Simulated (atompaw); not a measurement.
# Cutoff test, actinium, PAW (atompaw)

actinium, PAW, made with atompaw 4.2.0.5 (LDA (PW92), scalar-relativistic). Core [Xe] 4f14 5d10, reference 5f0 6s2 6p6 6d0 7s0 7p0 (charge +3). Waves: 6s (bound): rc 2.75 bohr; 7s (bound, empty): rc 3.00 bohr; 6p (bound): rc 2.30 bohr; 7p (bound, empty): rc 3.00 bohr; 6d (bound, empty): rc 3.00 bohr; 6d channel at 0.85 Ry: rc 3.00 bohr; 5f (bound, empty): rc 3.00 bohr; 5f channel at -0.65 Ry: rc 1.55 bohr. Local part: vpsmatchnc scheme with l = 4 at 1 Ry, radius 2.65 bohr. Core correction: smooth core density matched at 1.55 bohr. Augmentation charge: besselshape compensation charge, radius 2.75 bohr; PAW radius 3.00 bohr; waves and projectors: custom polynom2 7 10 vanderbiltortho.

The pseudo-atom Hamiltonian at the reference potential is diagonalised in spherical Bessel functions j_l(qr) that vanish at 20 bohr, with q² up to the cutoff. All-electron valence levels (Ry): 6s -4.5943, 7s -1.5050, 6p -3.0473, 7p -1.1004, 6d -1.5493, 5f -1.5577.

Task: How do the lowest levels (Ry) of each channel move with the cutoff, and are there ghosts?

Result:

```json
{"cutoff (Ry)": "8", "s #1": "-4.5878", "s #2": "-1.5041", "s #3": "-0.7175", "s #4": "-0.4322", "p #1": "-3.0432", "p #2": "-1.0941", "p #3": "-0.5704", "p #4": "-0.3543", "d #1": "-1.5316", "f #1": "-1.5446", "f #2": "-0.5670", "Σ f·Δε (mRy)": "37.3"}
{"cutoff (Ry)": "12", "s #1": "-4.5918", "s #2": "-1.5081", "s #3": "-1.2801", "s #4": "-0.7021", "p #1": "-3.0453", "p #2": "-1.0993", "p #3": "-0.5712", "p #4": "-0.3547", "d #1": "-1.5470", "f #1": "-1.5473", "f #2": "-0.5791", "Σ f·Δε (mRy)": "16.6"}
{"cutoff (Ry)": "18", "s #1": "-4.5948", "s #2": "-4.3910", "s #3": "-1.5048", "s #4": "-0.7113", "p #1": "-3.0469", "p #2": "-1.0999", "p #3": "-0.5800", "p #4": "-0.3750", "d #1": "-1.5480", "f #1": "-1.5549", "f #2": "-0.5967", "Σ f·Δε (mRy)": "3.0"}
{"cutoff (Ry)": "21", "s #1": "-5.2360", "s #2": "-4.5924", "s #3": "-1.5048", "s #4": "-0.7123", "p #1": "-3.0472", "p #2": "-1.1002", "p #3": "-0.6007", "p #4": "-0.4582", "d #1": "-1.5487", "f #1": "-1.5550", "f #2": "-0.6037", "Σ f·Δε (mRy)": "4.2"}
{"cutoff (Ry)": "30", "s #1": "-6.4142", "s #2": "-4.5940", "s #3": "-1.5050", "s #4": "-0.7138", "p #1": "-3.0473", "p #2": "-1.1003", "p #3": "-0.9611", "p #4": "-0.5623", "d #1": "-1.5490", "f #1": "-1.5570", "f #2": "-0.6121", "Σ f·Δε (mRy)": "0.7"}
{"cutoff (Ry)": "40", "s #1": "-6.9639", "s #2": "-4.5941", "s #3": "-1.5050", "s #4": "-0.7141", "p #1": "-3.0473", "p #2": "-1.2220", "p #3": "-1.1004", "p #4": "-0.5661", "d #1": "-1.5492", "f #1": "-1.5574", "f #2": "-0.6124", "Σ f·Δε (mRy)": "0.3"}
{"cutoff (Ry)": "400", "s #1": "-7.1151", "s #2": "-4.5943", "s #3": "-1.5050", "s #4": "-0.7144", "p #1": "-3.0473", "p #2": "-1.3609", "p #3": "-1.1004", "p #4": "-0.5670", "d #1": "-1.5493", "f #1": "-1.5577", "f #2": "-0.6143", "Σ f·Δε (mRy)": "0.0"}
```

Result: ghost states, extra bound levels that the all-electron valence spectrum of the same l lacks: s at -96.8 eV, p at -18.5 eV (a true bound ghost makes a file unfit for plane-wave use); 10 mRy is reached at 15 Ry and 1 mRy at 30 Ry.

The atompaw run behind this took 20 s on one thread (processor not recorded).
